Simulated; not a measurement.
`CB(F)[SeH]` + HI → `CB(F)I` + H₂Se at 400 K and 1 bar (ligand exchange at a B–Se bond).

Calculated with an electronic-structure code (gas phase, PBE0-D4/def2-TZVP geometries, no zero-point term in ΔE). CBS: MP2 limit from def2 TZ/QZ plus the TZ coupled-cluster correction, frozen cores. Elements past krypton have def2 core potentials. For I, Se outer-core shells are correlated without core-valence functions, which leaves a few kJ/mol of doubt a bond. Scalar relativity is left out up to krypton. One conformer a species, not always the lowest.

| species | CCSD(T)/CBS energy (Eh) | H − E (kJ/mol) | S (J/(mol·K)) |
| --- | --- | --- | --- |
| `CB(F)[SeH]` | -2565.84504 | 162.9 | 352.6 |
| HI | -298.03592 | 25.7 | 215.0 |
| `CB(F)I` | -461.98270 | 139.1 | 356.1 |
| H₂Se | -2401.89790 | 49.4 | 229.5 |

H − E and S are ideal-gas, rigid-rotor, harmonic terms from PBE0-D4/def2-TZVP, for one conformer and one mirror image of each species. 1 Eh = 2625.50 kJ/mol, R = 8.31446 J/(mol·K).

By hand: ΔE, ΔH, ΔS and ΔG.

ΔE = (-461.98270) + (-2401.89790) − (-2565.84504) − (-298.03592) = 0.00036 Eh = 0.9 kJ/mol. Δ(H − E) = 139.1 + 49.4 − 162.9 − 25.7 = -0.1, so ΔH = 0.8 kJ/mol. ΔS = 356.1 + 229.5 − 352.6 − 215.0 = 18.0 J/(mol·K). ΔG = 0.8 − 400 × (18.0)/1000 = -6.4 kJ/mol.

By hand: the equilibrium constant, and the temperature at which ΔG would vanish if ΔH and ΔS stayed fixed.

log₁₀ K = −ΔG/(RT ln 10) = 0.8. ΔG = 0 at ΔH/ΔS = 44 K, though so small a ΔH makes that figure unsure.

TΔS isn't small against ΔH here. A doubt of 5 kJ/mol in ΔE shifts log₁₀ K by 0.7 here. Other conformers and mirror images would add mixing entropy, several J/(mol·K) or more a flexible species. Modes under 60 cm⁻¹, often nearly free rotors, make the harmonic entropy too high. These are equilibria of isolated gas molecules and say nothing of rates. Largest T1 diagnostic: 0.011 (customary marks: 0.02 for closed shells, 0.045 for open ones).

Wall times of runs on species here (2 to 8 atoms): PBE0-D4/def2-TZVP relaxation (4 runs), 2 s to 2.2 min each; PBE0-D4/def2-TZVP vibrational analysis (4 runs), 3.6 s to 2.4 min each. They ran on 2 threads of AMD EPYC 7R13 (where recorded). Some hosts were shared, so the times are rough. The program was a development build.
